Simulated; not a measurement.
A set of 12 reactions (isomerisation), with CCSD(T)/CBS values in kJ/mol:

```csv
reaction,ΔE
`B[SiH2]CS` → `CBS[SiH3]`,-242.1
`[SiH3][Si]1([SiH3])BC1` → `B[SiH]1C[SiH2][SiH2]1`,-102.9
`COC(N)[SiH3]` → `NCOC[SiH3]`,-8.7
`OB[CH2][AlH2]` → `OC[BH][AlH2]`,303.1
`CC(C)=[O+][AlH3-]` → `CO[CH2][AlH][CH3]`,80.2
`NC1=CN1` → `NC#CN`,-124.8
`C=CCC(=O)O` → `COC1C=CO1`,227.2
`CC1=CCCO1` → `C=CC1(C)CO1`,106.3
`CC1(I)CC1` → `C/C=C(\C)I`,-31.8
`[CH3][SbH][CH2]O` → `CO[CH2][SbH2]`,61.8
`CO[Si]F` → `FC1O[SiH2]1`,272.7
`BC(C)=S` → `CB1CS1`,-122.9
```

Program: an electronic-structure code. Geometries: PBE0-D4/def2-TZVP. ΔE: electronic, gas phase. CBS: MP2 limit from def2 TZ/QZ plus the TZ coupled-cluster correction, frozen cores. DFT in def2-TZVPP. B3LYP here is the variant with VWN-RPA as its local correlation; programs differ in this. Elements past krypton have def2 core potentials. For I, Sb outer-core shells are correlated without core-valence functions, which leaves a few kJ/mol of doubt a bond. Each species was taken in one conformer, which may not be the lowest. Close contacts that the SMILES don't draw, and that count in the energies: S···B 2.13 Å in `BC(C)=S`.

(1) Give the mean, mean absolute and largest difference (level minus CCSD(T)/CBS, kJ/mol) for: PBE-D4, PBE0-D4, B3LYP-D4, PBE0, B3LYP, HF/def2-TZVPP, MP2/def2-TZVPP, CCSD/def2-TZVPP, HF/def2-QZVPP, MP2/def2-QZVPP, SCS-MP2/def2-QZVPP, HF/CBS(def2), MP2/CBS(def2), CCSD/CBS(def2). (An estimate is asked.)

The largest T1 diagnostic in the set is 0.019, for `BC(C)=S` (customary mark 0.02).

CCSD(T)/CBS is a level of theory with its own doubt, and the functionals carry their triple-zeta basis error, so these figures describe this set and don't rank the functionals.

Results:

(1) The program gave:
| level | mean | mean absolute | largest |
| --- | --- | --- | --- |
| PBE-D4 | -3.6 | 7.8 | -26.2 |
| PBE0-D4 | -3.4 | 7.4 | -20.4 |
| B3LYP-D4 | 0.2 | 5.5 | -10.3 |
| PBE0 | -3.8 | 7.3 | -21.0 |
| B3LYP | -0.5 | 6.6 | 16.9 |
| HF/def2-TZVPP | 3.8 | 17.9 | 46.7 |
| MP2/def2-TZVPP | -0.2 | 5.1 | 16.5 |
| CCSD/def2-TZVPP | 0.1 | 3.9 | -9.4 |
| HF/def2-QZVPP | 4.1 | 17.9 | 46.7 |
| MP2/def2-QZVPP | -0.1 | 5.6 | 16.3 |
| SCS-MP2/def2-QZVPP | 0.1 | 2.6 | 6.5 |
| HF/CBS(def2) | 4.2 | 17.9 | 46.7 |
| MP2/CBS(def2) | -0.3 | 6.2 | 16.0 |
| CCSD/CBS(def2) | 0.0 | 3.2 | -7.3 |

Wall-clock times of runs on species here (7 to 14 atoms): PBE-D4/def2-TZVPP single point (24 runs), 1.4 to 16 s each; PBE0-D4/def2-TZVPP single point (24 runs), 1.2 to 20 s each; B3LYP-D4/def2-TZVPP single point (24 runs), 1.7 to 30 s each; PBE0-D4/def2-TZVP relaxation (24 runs), 13 s to 2.3 min each; PBE0-D4/def2-TZVP vibrational analysis (15 runs), 46 s to 4.5 min each; CCSD(T)/def2-TZVPP single point (24 runs), 15 s to 16 min each. They ran on 2 to 4 threads of various AMD EPYC, Arm Neoverse and Intel Xeon processors (where recorded). Some hosts were shared with other jobs. The program was a development build.
